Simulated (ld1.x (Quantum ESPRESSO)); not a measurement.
PBE RRKJ dataset for plutonium, scalar-relativistic all-electron reference.

Input for ld1.x (Quantum ESPRESSO) 7.5:

```
&input
   title='Pu', zed=94., rel=1, dft='PBE', iswitch=3,
   config='[Rn] 5f6 6d0.5 7s1.5 7p0',
   nld=4, rlderiv=3.50, eminld=-4.0, emaxld=5.0, deld=0.02
 /
 &inputp
   pseudotype=2, tm=.false., rho0=0.02, lloc=0,
   nlcc=.true., rcore=1.20,
   file_pseudopw='Pu.UPF', file_wfcaegen='ae.wfc', file_wfcncgen='nc.wfc', file_beta='beta', file_chi='chi'
 /
4
6P  2  1   6.00   0.00  1.60  1.60  0.0
6D  3  2   0.50   0.00  3.20  3.20  0.0
5F  4  3   6.00   0.00  1.25  1.25  0.0
7S  1  0   1.50   0.00  2.70  2.70  0.0
 &test
   configts(1)='5f6 6p6 6d0.5 7s1.5 7p0'
 /
```

Command:

```bash
ld1.x < Pu.in > Pu.out
```

The program printed (shortened: banner, matrices, multipoles, cross overlaps and the repeated all-electron block are left out):

```
[... start of the log left out ...]
     s(3D/3D) =  1.000000  <r> =   0.1347  <r2> =    0.0212  r(max) =   0.1115
     s(5S/5S) =  1.000000  <r> =   0.6390  <r2> =    0.4562  r(max) =   0.6106
     s(5P/5P) =  1.000000  <r> =   0.7209  <r2> =    0.5831  r(max) =   0.6748
     s(4D/4D) =  1.000000  <r> =   0.3462  <r2> =    0.1378  r(max) =   0.3188
     s(6S/6S) =  1.000000  <r> =   1.4164  <r2> =    2.2434  r(max) =   1.2927
     s(5D/5D) =  1.000000  <r> =   0.8432  <r2> =    0.8075  r(max) =   0.7647
     s(4F/4F) =  1.000000  <r> =   0.3404  <r2> =    0.1354  r(max) =   0.2744
     s(6P/6P) =  1.000000  <r> =   1.7800  <r2> =    3.5789  r(max) =   1.5593
     s(5F/5F) =  1.000000  <r> =   1.4491  <r2> =    2.7749  r(max) =   0.9942
     s(6D/6D) =  1.000000  <r> =   3.8109  <r2> =   18.2977  r(max) =   2.5073
     s(7S/7S) =  1.000000  <r> =   4.1664  <r2> =   19.7551  r(max) =   3.5138
     s(7P/7P) =  1.000000  <r> =   6.5939  <r2> =   50.3599  r(max) =   5.3079

     ------------------------ End of All-electron run ------------------------

     --------------------- Generating NC pseudopotential ---------------------

      Generating local pot.: lloc=0, matching radius rcloc =   2.7000

      Computing core charge for nlcc:

       r > 1.21 : true rho core
       r < 1.21 : rho core = a sin(br)/r    a=  14.12  b=   2.18

      Integrated core pseudo-charge :  10.96

      Wfc   6P  rcut= 1.619  Estimated cut-off energy=       66.58 Ry
     l=   1 Node at 0.51902938
      This function has    1 nodes for 0 < r <    1.619

 %%%%%%%%%%%%%%%%%%%%%%%%%%%%%%%%%%%%%%%%%%%%%%%%%%%%%%%%%%%%%%%%%%%%%%%%%%%%%%
     Error in routine compute_phi (1):
     phi has nodes before r_c
 %%%%%%%%%%%%%%%%%%%%%%%%%%%%%%%%%%%%%%%%%%%%%%%%%%%%%%%%%%%%%%%%%%%%%%%%%%%%%%

     stopping ...
```

The run stopped because the RRKJ expansion in Bessel functions gave a pseudo-wave with a node inside its radius.

The run took about 0.28 s on one core of a shared server CPU.
